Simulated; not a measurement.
The numbers below are computed, except where a source is named.
All-electron atom: the mendelevium ion Md38+ in [Kr] 4d10 4f14 5s2 5p1. Code: a radial shooting solver on a logarithmic mesh with Libxc functionals. Model: scalar-relativistic Kohn-Sham, PBE, spin-polarised, spherical densities, finite nucleus; open shells are filled with parallel spins first (spin-orbit coupling, left out, can overturn this in heavy ions); Fermi nuclear charge, rms radius 5.89 fm (estimated from 0.836 A^(1/3) + 0.57 fm).

Unscreened Slater integrals over Kohn-Sham orbitals (eV). They are taken over the spin-up orbitals.

F0(5p,5p): 43.547
F2(5p,5p): 23.315
F0(5p,5s): 45.314
G1(5p,5s): 29.698
F0(5p,4f): 53.038
F2(5p,4f): 17.841
G2(5p,4f): 5.2775
G4(5p,4f): 5.0447
F0(5p,4d): 52.585
F2(5p,4d): 18.483
G1(5p,4d): 5.2321
G3(5p,4d): 5.3821
F0(5s,5s): 47.462
F0(5s,4f): 56.728
G3(5s,4f): 6.5867
F0(5s,4d): 56.197
G2(5s,4d): 7.0645
F0(4f,4f): 85.435
F2(4f,4f): 45.000
F4(4f,4f): 29.297
F6(4f,4f): 21.411
F0(4f,4d): 82.189
F2(4f,4d): 40.969
F4(4f,4d): 26.594
G1(4f,4d): 43.276
G3(4f,4d): 29.398
G5(4f,4d): 21.458
F0(4d,4d): 80.539
F2(4d,4d): 41.072
F4(4d,4d): 27.839

Derived for the open shells (J is the average intra-shell exchange parameter used in DFT+U). 5p: J = F2/5 = 4.663 eV.

The run behind this took 0.23 s of wall time on one thread (processor not recorded).
